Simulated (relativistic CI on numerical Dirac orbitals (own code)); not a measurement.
**Energy levels of Ho³⁺**

These numbers are calculated, not measured: Dirac-Coulomb-Breit CI, separate exchange-only KLI orbitals for each configuration, model QED, valence Slater integrals scaled by 0.85, P86 correlation estimate, and configurations built on the next ion tied to the tabulated ionisation energy (semi-empirical) (own radial code, finite nucleus).

CI space (outside the closed core [Kr] 4d10 5s2): 4f10 5p6, 4f9 5p6 5d, 4f9 5p6 6s, 4f9 5p6 6p, 4f9 5p6 6d, 4f9 5p6 7s, 4f9 5p6 5f, 4f12 5p4, 4f11 5p5, 4f8 5p6 6s2. Levels of other configurations are missing.

The lowest level is 4f10 5p6 5I_8, with 93 % of that term; Hund's rules for 4f10 5p6 give 5I with J = 8, in agreement.

```
No.  Configuration  Term   J  E (eV)   %  Landé g  jj configuration (%)
  1       4f10 5p6    5I   8  0.0000  93    1.241          4f7/2^4 (58)
  2       4f10 5p6    5I   7  0.6133  96    1.173  4f5/2^5 4f7/2^5 (76)
  3       4f10 5p6    5I   6  1.0420  95    1.072  4f5/2^4 4f7/2^6 (61)
  4       4f10 5p6    5I   5  1.3564  91    0.911  4f5/2^4 4f7/2^6 (36)
  5       4f10 5p6    5I   4  1.6062  89    0.620  4f5/2^4 4f7/2^6 (38)
  6       4f10 5p6    5F   5  2.1196  76    1.346          4f7/2^4 (46)
  7       4f10 5p6    5S   2  2.4623  62    1.725          4f7/2^4 (48)
  8       4f10 5p6    3K   8  2.5033  73    1.107          4f7/2^4 (39)
  9       4f10 5p6    5F   4  2.5177  91    1.334  4f5/2^5 4f7/2^5 (46)
 10       4f10 5p6    5F   3  2.7587  89    1.245  4f5/2^5 4f7/2^5 (66)
 11       4f10 5p6    5F   2  2.7936  55    1.224  4f5/2^4 4f7/2^6 (38)
 12       4f10 5p6    5F   1  2.9450  76    0.136  4f5/2^5 4f7/2^5 (65)
 13       4f10 5p6    5G   6  2.9940  52    1.248          4f7/2^4 (44)
 14       4f10 5p6    3K   7  3.0866  85    1.011  4f5/2^5 4f7/2^5 (51)
 15       4f10 5p6    3G   5  3.1176  42    1.211  4f5/2^5 4f7/2^5 (42)
 16       4f10 5p6    3G   4  3.4181  46    1.086  4f5/2^5 4f7/2^5 (56)
 17       4f10 5p6    3L   9  3.4711  90    1.101  4f5/2^5 4f7/2^5 (95)
 18       4f10 5p6    3H   6  3.4914  45    1.197  4f5/2^5 4f7/2^5 (58)
 19       4f10 5p6    3K   6  3.5594  82    0.908  4f5/2^4 4f7/2^6 (43)
 20       4f10 5p6    5G   5  3.6261  67    1.188  4f5/2^5 4f7/2^5 (55)
 21       4f10 5p6    5F   2  3.6294  31    1.083  4f5/2^4 4f7/2^6 (48)
 22       4f10 5p6    3H   4  3.8075  27    1.024          4f7/2^4 (38)
 23       4f10 5p6    5G   3  3.8612  63    0.970  4f5/2^5 4f7/2^5 (69)
 24       4f10 5p6    5G   2  4.0569  51    0.625  4f5/2^4 4f7/2^6 (40)
 25       4f10 5p6    3L   8  4.1046  69    1.011  4f5/2^4 4f7/2^6 (69)
 26       4f10 5p6    3M  10  4.1700  97    1.097  4f5/2^5 4f7/2^5 (83)
 27       4f10 5p6    3P   1  4.1797  61    1.041  4f5/2^4 4f7/2^6 (50)
 28       4f10 5p6    3D   3  4.1917  67    1.207  4f5/2^4 4f7/2^6 (67)
 29       4f10 5p6    1L   8  4.3393  62    0.986  4f5/2^4 4f7/2^6 (63)
 30       4f10 5p6    3F   3  4.4398  42    0.983  4f5/2^4 4f7/2^6 (49)
```

Energies count from the lowest computed level. Filled j subshells are mostly left out of the jj labels.

The mean weight of the leading LS term, summed over parents, in these 30 levels is 69 %, and that of the leading jj configuration (from the same eigenvectors) 55 %, so LS coupling describes them better.

Configurations that consist of the next ion and one excited electron were tied to the tabulated ionisation energy; Rydberg ones are usually within 1,000 to 3,000 cm⁻¹ and the lowest ones within about 6,000 (9,000 in d shells), while levels on excited terms of the next ion carry the error of that term, and the other configurations can be misplaced by 10,000 cm⁻¹ or more. Rates follow the energies as ν³ (E1, M1) or ν⁵ (E2), so rates, branching and lifetimes can be off by large factors. The fine structure of a lone outer electron comes out too small, for d and f at times inverted, and misplaced configurations move strength between like terms.

Landé's interval rule says that E(J) − E(J−1) = AJ with one A. For the ground term the intervals give A = -402.9, -422.7, -493.9, -618.3 cm⁻¹ for J = 5, 6, 7, 8; the multiplet is inverted.

LS names give the leading component of a level, which can be under half, so a name can repeat, a term be missing and a line seem to break the LS rules.

The run behind this took 19 s on one thread (processor not recorded).
